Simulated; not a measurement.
The osmium ion Os+, 75 electrons, occupied as [Xe] 4f14 5d6 6s1 (the NIST ground configuration). All-electron calculation, Dirac Kohn-Sham, PBE, spin-unpolarised, spherical densities, point nucleus; open shells are shared between the two j in proportion to 2j + 1. Program: a radial shooting solver on a logarithmic mesh with Libxc functionals.

Normalised radial functions P(r) = r R(r) (large component), r in bohr:

| r | 4f5/2 | 4f7/2 | 5d5/2 |
|---|---|---|---|
| 0.0006591 | 0.0000 | 0.0000 | 0.0000 |
| 0.0008933 | 0.0000 | 0.0000 | 0.0000 |
| 0.001211 | 0.0000 | 0.0000 | 0.0000 |
| 0.001628 | 0.0000 | 0.0000 | 0.0000 |
| 0.002206 | 0.0000 | 0.0000 | 0.0000 |
| 0.00299 | 0.0000 | 0.0000 | 0.0001 |
| 0.004052 | 0.0000 | 0.0000 | 0.0002 |
| 0.005448 | 0.0000 | 0.0000 | 0.0005 |
| 0.007383 | 0.0000 | 0.0000 | 0.0011 |
| 0.01001 | 0.0001 | 0.0001 | 0.0025 |
| 0.01356 | 0.0003 | 0.0003 | 0.0056 |
| 0.01838 | 0.0010 | 0.0009 | 0.0121 |
| 0.02471 | 0.0029 | 0.0025 | 0.0249 |
| 0.03349 | 0.0080 | 0.0072 | 0.0493 |
| 0.04539 | 0.0215 | 0.0198 | 0.0906 |
| 0.06151 | 0.0543 | 0.0509 | 0.1503 |
| 0.0827 | 0.1249 | 0.1186 | 0.2140 |
| 0.1121 | 0.2676 | 0.2568 | 0.2473 |
| 0.1519 | 0.5102 | 0.4941 | 0.1879 |
| 0.2059 | 0.8437 | 0.8237 | -0.0006 |
| 0.279 | 1.1802 | 1.1609 | -0.2496 |
| 0.3751 | 1.3641 | 1.3515 | -0.3722 |
| 0.5084 | 1.2922 | 1.2906 | -0.2165 |
| 0.689 | 0.9930 | 1.0013 | 0.1813 |
| 0.9337 | 0.6151 | 0.6277 | 0.5948 |
| 1.255 | 0.3065 | 0.3175 | 0.8014 |
| 1.701 | 0.1136 | 0.1202 | 0.7556 |
| 2.306 | 0.0301 | 0.0327 | 0.5472 |
| 3.125 | 0.0051 | 0.0058 | 0.3076 |
| 4.235 | 0.0005 | 0.0006 | 0.1282 |
| 5.694 | 0.0000 | 0.0000 | 0.0376 |
| 7.717 | 0.0000 | 0.0000 | 0.0062 |

4f5/2: eigenvalue -61.422 eV, 0 radial nodes, <r> = 0.553 bohr, 90 % of the charge inside 0.902 bohr. 4f7/2: eigenvalue -58.617 eV, 0 radial nodes, <r> = 0.561 bohr, 90 % of the charge inside 0.916 bohr. 5d5/2: eigenvalue -13.710 eV, 2 radial nodes at r = 0.206, 0.608 bohr, <r> = 1.78 bohr, 90 % of the charge inside 2.80 bohr.

The run behind this needed 0.19 s (wall time) on one thread of Intel Xeon Platinum 8375C. The host was shared with other jobs, which can slow a run.
